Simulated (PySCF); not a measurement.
[Ra(NH3)2]2+: one run

[Ra(NH3)2]2+ (singlet). PySCF 2.14.0, RKS CAM-B3LYP, Ra CRENBL with ECP78, N def2-SVP, H def2-SVP; non-relativistic Hamiltonian with scalar-relativistic core potentials where named; density fitting; no spin-orbit coupling. Purpose: singlet excitations, Tamm-Dancoff CAM-B3LYP.

```python
mol = gto.M(atom='''
Ra     0.00000    -1.49505    -0.00018
N     -0.00258     0.22263     2.29654
H      0.80200     0.85554     2.37842
H     -0.80734     0.85554     2.37661
H     -0.00359    -0.27109     3.19793
N      0.00258     0.22214    -2.29627
H      0.80761     0.10444    -2.92372
H     -0.80105     0.10444    -2.92552
H      0.00236     1.23107    -2.10378''',
    basis={'Ra': 'CRENBL', 'N': 'def2-SVP', 'H': 'def2-SVP'},
    ecp={'Ra': 'CRENBL'},
    charge=2, spin=0)
mf = dft.RKS(mol, xc='CAMB3LYP')
mf.grids.atom_grid = (50, 194)
mf = mf.density_fit()  # fitting sets: Ra AutoAux, N def2-universal-JKFIT, H def2-universal-JKFIT
mf.conv_tol = 1e-08; mf.max_cycle = 55
mf.kernel(dm0)  # dm0: converged density of the relaxed state
td = mf.TDA(); td.nstates = 8; td.kernel()
```

Run from Python with OMP_NUM_THREADS=2; the lines above give its settings. Where DIIS fails, smearing, a level shift and second-order steps follow.
It took 37 s on 2 threads of Arm Neoverse V1, with other jobs on the host, from an already converged density.

Where do the frontier levels lie, over both spins?

HOMO -19.10 eV, LUMO -8.86 eV. 

What are the Mulliken charges and spins?


```json
{"atom": "Ra1", "charge (e)": "1.653", "spin (e)": "0.000"}
{"atom": "N2", "charge (e)": "-0.366", "spin (e)": "0.000"}
{"atom": "H3", "charge (e)": "0.179", "spin (e)": "0.000"}
{"atom": "H4", "charge (e)": "0.179", "spin (e)": "0.000"}
{"atom": "H5", "charge (e)": "0.181", "spin (e)": "0.000"}
{"atom": "N6", "charge (e)": "-0.367", "spin (e)": "0.000"}
{"atom": "H7", "charge (e)": "0.181", "spin (e)": "0.000"}
{"atom": "H8", "charge (e)": "0.181", "spin (e)": "0.000"}
{"atom": "H9", "charge (e)": "0.179", "spin (e)": "0.000"}
```

Which singlet excitations follow (Tamm-Dancoff, 8 states)?


| state | eV | oscillator strength |
| --- | --- | --- |
| 1 | 7.39 | 0.0590 |
| 2 | 7.54 | 0.0298 |
| 3 | 8.42 | 0.0004 |
| 4 | 8.44 | 0.0050 |
| 5 | 8.50 | 0.0064 |
| 6 | 8.71 | 0.0000 |
| 7 | 8.73 | 0.0001 |
| 8 | 8.75 | 0.0001 |

The geometry was relaxed with PBE0 (Ra CRENBL with ECP78, N def2-SVP, H def2-SVP).
